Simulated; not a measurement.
C₆₄H₆₂, a nanocrystal cut from hexagonal diamond, 126 atoms. Hardware: 11 threads of AMD EPYC 7R13 on a shared host and a whole NVIDIA H100 80GB HBM3.

Single mean-field runs in def2-SVP, def2-mTZVP are fitted with def2-universal-jkfit.

**Question.** How many basis functions does each of these runs have, and roughly what does it cost? PBE0-D4/def2-SVP, charge 0 triplet at the geometry of the charge 0 singlet, energy; PBE0-D4/def2-SVP, charge -1 doublet at the geometry of the charge 0 singlet, energy; HF/STO-3G, charge 0 singlet, energy; r2SCAN-D4/def2-SVP, charge 0 singlet, energy and forces, from earlier orbitals; r2SCAN-D4/def2-mTZVP, charge 0 singlet, energy, from earlier orbitals; PBE-D4/def2-SVP, charge 0 triplet at the geometry of the charge 0 singlet, energy, from earlier orbitals; PBE-D4/def2-SVP, charge 0 singlet, relaxation, 3 steps; PBE0-D4/def2-SVP, charge 1 doublet at the geometry of the charge 0 singlet, energy; PBE0-D4/def2-SVP, charge 0 singlet, energy, from earlier orbitals; BLYP-D4/def2-SVP, charge 0 singlet, energy and forces, from earlier orbitals; PBE-D4/def2-SVP, charge 0 singlet, energy, from earlier orbitals; BLYP-D4/def2-SVP, charge 1 doublet at the geometry of the charge 0 singlet, energy, from earlier orbitals.

**Answer.** Other jobs shared the machine, so times can vary by a factor of up to 3.

```csv
run,functions,fitting or Cholesky vectors,wall time,peak host memory (GiB)
"HF/STO-3G, charge 0 singlet, energy",382,5731,3.5 s,1.4
"PBE-D4/def2-SVP, charge 0 singlet, energy, from earlier orbitals",1206,5916,7.5 s,1.6
"PBE0-D4/def2-SVP, charge 0 singlet, energy, from earlier orbitals",1206,5916,10 s,1.6
"BLYP-D4/def2-SVP, charge 0 singlet, energy and forces, from earlier orbitals",1206,5916,10 s,1.8
"r2SCAN-D4/def2-mTZVP, charge 0 singlet, energy, from earlier orbitals",1402,5916,12 s,1.8
"r2SCAN-D4/def2-SVP, charge 0 singlet, energy and forces, from earlier orbitals",1206,5916,13 s,1.9
"BLYP-D4/def2-SVP, charge 1 doublet at the geometry of the charge 0 singlet, energy, from earlier orbitals",1206,5916,16 s,2.3
"PBE-D4/def2-SVP, charge 0 triplet at the geometry of the charge 0 singlet, energy, from earlier orbitals",1206,5916,19 s,2.3
"PBE0-D4/def2-SVP, charge -1 doublet at the geometry of the charge 0 singlet, energy",1206,5916,23 s,2.4
"PBE-D4/def2-SVP, charge 0 singlet, relaxation, 3 steps",1206,5916,24 s,1.8
"PBE0-D4/def2-SVP, charge 1 doublet at the geometry of the charge 0 singlet, energy",1206,5916,31 s,2.4
"PBE0-D4/def2-SVP, charge 0 triplet at the geometry of the charge 0 singlet, energy",1206,5916,55 s,2.4
```
